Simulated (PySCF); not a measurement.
Species: Hf(eta5-pyrrolyl)Cl3, C4H4Cl3HfN (singlet state).
Bonds: Hf1–N2, Hf1–C3, Hf1–C4, Hf1–C5, Hf1–C6, Hf1–Cl11, Hf1–Cl12, Hf1–Cl13, N2–C3, N2–C6, C3–C4, C4–C5, C5–C6. Hydrogens: H7 on C3; H8 on C4; H9 on C5; H10 on C6.

NICS is the negative of the GIAO shielding at a point without a nucleus: at the ring centre (0) and 1 Å above and below it (1); zz is the component along the ring normal. Level: GIAO B3LYP/pcSseg-1 (def2-TZVP on Hf) (PySCF, non-relativistic apart from core potentials, gas phase) on the PBE0-D3(BJ)/def2-SVP geometry, one conformer. Atoms past krypton carry core potentials. Spin–orbit coupling is left out although an atom past zinc is present.

Ring bond lengths (Å): N2–C3 1.364, C3–C4 1.410, C4–C5 1.412, C5–C6 1.410, C6–N2 1.365.

Problem. Give the NICS values of each ring in ppm.

Solution. 
```
          ring                    type  NICS(0)  NICS(1), two faces  NICS(1)zz, two faces  rms pucker (Å)  centre to ring atoms, mean (Å)
N2–C3–C4–C5–C6  5-membered ring with N    -16.1       -11.5 / -24.1         -30.8 / -29.3            0.01                            1.18
```

Problem. What do they say, and how far can they be read as aromaticity?

Solution. 
- N2–C3–C4–C5–C6: mean NICS(1)zz -30.0 ppm, shielded. C3, C4, C5, C6 have four or more neighbours; no verdict on aromaticity is drawn.

Problem. What is the mean of the two in-plane components of NICS at the second NICS(1) probe listed for ring N2–C3–C4–C5–C6, 1 Å off the ring?

Solution. The isotropic value is a third of the trace: (3 × -24.1 − (-29.3))/2 = -21.5 ppm.

Problem. How do the values depend on the level or the medium?

Solution. 
```json
{"level": "B3LYP/pcSseg-1 (def2-TZVP on Hf), gas", "NICS(0), N2–C3–C4–C5–C6": "-16.1", "mean NICS(1)zz, N2–C3–C4–C5–C6": "-30.0"}
{"level": "PBE0/pcSseg-1 (def2-TZVP on Hf), gas", "NICS(0), N2–C3–C4–C5–C6": "-16.4", "mean NICS(1)zz, N2–C3–C4–C5–C6": "-31.2"}
```

The geometry is the same throughout.

On an Intel Xeon Platinum 8259CL at 2.50 GHz with one thread, shared host with 96 logical CPUs at a one-minute load of 10, this took 51 s wall and 1.3 GiB of memory at its peak. This is the whole shielding run at B3LYP/pcSseg-1 (def2-TZVP on Hf), SCF included.
